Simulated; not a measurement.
Al(Cl)(OH)2(OH2) (AlClH4O3), SMILES O.[OH][Al]([OH])[Cl] (of its parts, which are bonded in the computed structure), neutral, multiplicity 1.

The structure is a stationary point at B3LYP-D3(BJ)/def2-SVP. The structure was generated by enumeration; whether it is a known compound was not checked. One conformer was computed; it need not be the lowest.

Two levels are set side by side: PBE/def2-SVPD and PBE0/def2-SVPD. Energy differences of separate SCF runs at the same geometry; the states with an electron removed or added have multiplicity 2 and 2. Differences are taken from unrounded values.

```tsv
quantity	PBE
vertical ionisation energy (eV)	9.94
vertical singlet–triplet gap (eV)	5.79
```

Task: These are the PBE values. What does PBE0 give? (The exact figures need the calculation; the answer reports its results.)

Result: 
| quantity | PBE0 | PBE minus PBE0 |
|---|---|---|
| vertical ionisation energy (eV) | 10.55 | -0.62 |
| vertical singlet–triplet gap (eV) | 6.64 | -0.85 |
